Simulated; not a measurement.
Reactions of C₃H₉GaO₂ (`C[CH](C)[Ga]([OH])[OH]`).

Gas-phase electronic energies from the program, PBE0-D4/def2-TZVP geometries. CBS: MP2 limit from def2 TZ/QZ plus the TZ coupled-cluster correction, frozen cores. This one scheme is used for every species. Functionals use def2-TZVPP. B3LYP here is the variant with VWN-RPA as its local correlation; programs differ in this. No spin–orbit coupling; open shells (•) take unrestricted orbitals. def2 core potentials past Kr. For Br, Ga, Hf outer-core shells are correlated without core-valence functions, which leaves a few kJ/mol of doubt a bond. Scalar relativity is left out up to krypton. One conformer a species, not always the lowest.

```csv
reaction,MP2/CBS(def2) (kJ/mol),B3LYP-D4 (kJ/mol),HF/CBS(def2) (kJ/mol),CCSD(T)/CBS(def2) (kJ/mol)
`C[CH](C)[Ga]([OH])[OH]` + H₂O → `[OH][Ga]([OH])[OH]` + `CCC`,-63,-71,-103,-64
`C[CH](C)[Ga]([OH])[OH]` + `C[S][Hf]([OH])([F])[Cl]` → `C[O][Hf]([F])([Cl])[S]C` + `C[CH2][Ga]([OH])[OH]`,44,32,24,40
`C[CH](C)[Ga]([OH])[OH]` + H₂S → `C[CH](C)[Ga]([OH])[SH]` + H₂O,-36,-31,-23,-33
`C[CH](C)[Ga]([OH])[OH]` → `[CH2]` (triplet) + `C[CH2][Ga]([OH])[OH]`,446,423,277,432
`C[CH](C)[Ga]([OH])[OH]` + H₂ → `C[CH2][Ga]([OH])[OH]` + CH₄,-67,-76,-97,-71
`C[CH](C)[Ga]([OH])[OH]` + HBr → `[OH][Ga]([OH])[Br]` + `CCC`,-137,-141,-178,-136
`C[CH](C)[Ga]([OH])[OH]` + `C[NH][ZnH]` → `C[N](C)[ZnH]` + `C[CH2][Ga]([OH])[OH]`,28,21,20,27
`C[CH](C)[Ga]([OH])[OH]` → `C[CH]C`• + `[OH][Ga][OH]`•,336,277,182,320
`C[CH](C)[Ga]([OH])[OH]` + H₂S → `[OH][Ga]([OH])[SH]` + `CCC`,-101,-105,-128,-100
`C[CH](C)[Ga]([OH])[OH]` + NH₃ → `[NH2][Ga]([OH])[OH]` + `CCC`,-46,-47,-76,-46
```

Largest T1 diagnostic: 0.017, for `[OH][Ga][OH]`•.

Wall-clock times of runs on species here (2 to 15 atoms): PBE0-D4/def2-TZVPP single point (21 runs), 0.05 to 9.5 s each on 2 to 4 threads, plus one NVIDIA H100 GPU for 4 of the runs; PBE0-D4/def2-TZVP vibrational analysis (16 runs), 0.15 s to 2.8 min each on 2 to 4 threads. They ran on various AMD EPYC, Arm Neoverse and Intel Xeon processors (where recorded). Some hosts and some GPUs were shared, and the program was a development build.
